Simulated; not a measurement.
Reactions of C$_{2}$H$_{9}$SbSi, SMILES `C[SiH2][CH2][SbH2]`.

Isolated molecules relaxed with PBE0-D4/def2-TZVP; ΔE leaves out vibrations. CCSD(T)/CBS adds triple-zeta CCSD(T) − MP2 to the extrapolated MP2 energy (def2 sets, frozen cores). This one scheme is used for every species, atoms too. For atomizations the MP2-based limit and the directly extrapolated one differ by several kJ/mol either way, and by 10 to 25 for some Ge, Se and Sn compounds, so smaller differences from it don't rank the levels. DFT in def2-TZVPP. Open shells (•) are unrestricted, without spin–orbit coupling. Spin–orbit coupling would lower the free atoms: a little for C, Si. def2 core potentials past Kr. For Sb outer-core shells are correlated without core-valence functions, so the limit isn't a true one: a few kJ/mol of doubt a bond, and 10 to 20 or more in all where bonds break to atoms. Each species was taken in one conformer, which may not be the lowest.

```json
{"reaction": "`C[SiH2][CH2][SbH2]` + `C=NCO` → `C=NC[O][SbH2]` + `C[SiH2]C`", "CCSD(T)/CBS(def2) (eV)": "-0.20"}
{"reaction": "`C[SiH2][CH2][SbH2]` + `F[SiH2]S[SiH3]` → `C[SiH2]S[SiH2]F` + `[SiH3][CH2][SbH2]`", "CCSD(T)/CBS(def2) (eV)": "-0.09"}
{"reaction": "`C[SiH2][CH2][SbH2]` + H₂ → `[SiH3][CH2][SbH2]` + CH₄", "CCSD(T)/CBS(def2) (eV)": "-0.27"}
{"reaction": "`C[SiH2][CH2][SbH2]` + `C#CN[SiH3]` → `[SiH3][NH][SbH2]` + `C#CC[SiH2]C`", "CCSD(T)/CBS(def2) (eV)": "-0.42"}
{"reaction": "`C[SiH2][CH2][SbH2]` → 2 C• + 9 H• + Sb• + Si•", "CCSD(T)/CBS(def2) (eV)": "43.97"}
{"reaction": "`C[SiH2][CH2][SbH2]` + `CCC=O` → `C[SiH2]C=O` + `CC[CH2][SbH2]`", "CCSD(T)/CBS(def2) (eV)": "0.59"}
{"reaction": "`C[SiH2][CH2][SbH2]` → `CC[SiH2][SbH2]`", "CCSD(T)/CBS(def2) (eV)": "?"}
{"reaction": "`C[SiH2][CH2][SbH2]` + `BSCN` → `BS[SiH2]C` + `NC[CH2][SbH2]`", "CCSD(T)/CBS(def2) (eV)": "-0.57"}
{"reaction": "`C[SiH2][CH2][SbH2]` + H₂O → `O[SiH2][CH2][SbH2]` + CH₄", "CCSD(T)/CBS(def2) (eV)": "?"}
{"reaction": "`C[SiH2][CH2][SbH2]` + H₂S → `S[CH2][SbH2]` + `C[SiH3]`", "CCSD(T)/CBS(def2) (eV)": "?"}
```

Question: Fill in the missing values. (Estimate.)

Answer: The calculation gave: `C[SiH2][CH2][SbH2]` → `CC[SiH2][SbH2]`: -0.01 eV; `C[SiH2][CH2][SbH2]` + H₂O → `O[SiH2][CH2][SbH2]` + CH₄: -1.02 eV; `C[SiH2][CH2][SbH2]` + H₂S → `S[CH2][SbH2]` + `C[SiH3]`: +0.68 eV.

Largest T1 diagnostic: 0.014, for `C=NC[O][SbH2]`.

Wall-clock times of runs on species here (2 to 13 atoms): PBE0-D4/def2-TZVPP single point (24 runs), 0.05 to 7.5 s each on 2 to 4 threads; PBE0-D4/def2-TZVP relaxation (24 runs), 0.15 s to 2 min each on 2 to 4 threads; CCSD(T)/def2-TZVPP single point (24 runs), 0.1 s to 5.1 min each on 2 to 4 threads, plus one NVIDIA H100 GPU for one of the runs; PBE0-D4/def2-TZVP vibrational analysis (20 runs), 0.15 s to 8.5 min each on 2 to 4 threads. They ran on various AMD EPYC, Arm Neoverse and Intel Xeon processors (where recorded). Some hosts and some GPUs were shared with other jobs. The program was a development build.
